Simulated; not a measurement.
Two members of one family (Ln(CH2SiH3)3), computed with an electronic-structure code in the gas phase; def2 core potentials for Gd, Tb, no spin–orbit coupling. HOMO and LUMO are taken over both spins. With an open 4f shell the SCF may have ended above the lowest state. The structures are stationary points that may keep the symmetry of their start.

First: Gd(CH2SiH3)3 (octet, charge 0, r2SCAN-D4/def2-SVP geometry).

Cartesian coordinates in Å:
```
Gd -0.112 0.045 0.372
C 1.789 -1.070 -0.548
Si 2.172 -1.901 1.042
H 1.504 -1.770 -1.354
H 2.588 -0.397 -0.905
H 1.042 -1.381 1.989
H 1.995 -3.382 1.125
H 3.407 -1.480 1.770
C -2.079 -0.669 -0.712
Si -1.844 -1.144 -2.496
H -2.582 -1.493 -0.166
H -2.750 0.216 -0.660
H -0.981 -0.124 -3.191
H -1.133 -2.461 -2.607
H -3.096 -1.255 -3.320
C 0.139 2.417 0.229
Si -0.084 2.636 2.037
H 1.158 2.664 -0.122
H -0.599 2.971 -0.377
H -1.373 3.247 2.478
H -0.207 1.168 2.557
H 1.048 3.161 2.860
```

| level | HOMO (eV) | LUMO (eV) | gap (eV) |
| --- | --- | --- | --- |
| PBE-D4/def2-SVP | -5.32 | -3.23 | 2.09 |
| PBE-D4/def2-TZVP | -5.42 | -3.37 | 2.05 |
| r2SCAN-D4/def2-TZVP | -5.63 | -2.15 | 3.48 |
| PBE0-D4/def2-SVP | -6.52 | -1.47 | 5.04 |
| PBE0-D4/def2-TZVP | -6.56 | -1.57 | 4.99 |

Metal–donor distances: 3 × C 2.36 to 2.39 Å, 3 × Si 3.07 to 3.55 Å.

Second: Tb(CH2SiH3)3 (septet, charge 0, r2SCAN-D4/def2-SVP geometry).

```xyz
22

Tb   -0.3659   -0.0857   -0.0605
C     1.0927   -1.7536   -0.9086
Si   -0.3011   -2.7179   -1.6159
H     1.8251   -1.4187   -1.6638
H     1.6213   -2.2774   -0.0913
H    -1.5516   -1.8821   -1.1838
H    -0.4317   -2.7361   -3.1034
H    -0.6199   -4.0613   -1.0456
C    -0.0353    1.9731   -1.1202
Si    1.6775    2.6999   -1.0622
H    -0.3467    1.8628   -2.1819
H    -0.7444    2.6864   -0.6480
H     2.1292    2.8624    0.3610
H     2.6622    1.7831   -1.7295
H     1.8381    4.0449   -1.7129
C    -0.0866    0.1084    2.2887
Si   -1.8538   -0.2813    2.6019
H     0.6092   -0.6541    2.6820
H     0.2181    1.1058    2.6506
H    -2.7231    0.8270    3.1003
H    -2.4129   -0.5215    1.1582
H    -2.2003   -1.5642    3.2849
```

What does the change do? Estimate second minus first.


```csv
level,Δ HOMO (eV),Δ LUMO (eV),Δ gap (eV)
PBE-D4/def2-SVP,0.47,-0.78,-1.25
PBE-D4/def2-TZVP,0.42,-0.77,-1.19
r2SCAN-D4/def2-TZVP,0.93,-0.75,-1.69
PBE0-D4/def2-SVP,-0.06,-0.03,0.02
PBE0-D4/def2-TZVP,-0.06,-0.05,0.01
```

Metal–donor distances: 3 × C 2.34 to 2.37 Å, 3 × Si 3.06 to 3.60 Å.

Wall times with 22 atoms in the input: PBE-D4/def2-SVP single point (2 runs), 3.9 to 53 s each; PBE-D4/def2-TZVP single point (2 runs), 7 to 91 s each; PBE0-D4/def2-SVP single point (2 runs), 7 to 95 s each; r2SCAN-D4/def2-TZVP single point (2 runs), 13 s to 3.5 min each; PBE0-D4/def2-TZVP single point (2 runs), 20 s to 5.6 min each; r2SCAN-D4/def2-SVP relaxation (2 runs), 2.8 to 46 min each. They ran on 4 to 6 threads of Arm Neoverse V1 or Intel Xeon 6975P-C. Launch command of the longest: `dft run in.yaml --threads 4 --pin off --events-out ev --progress --plain --max-ram 6963MiB`. The times give a sense of scale, and aren't a controlled comparison. The hosts were shared, and the program was a development build.
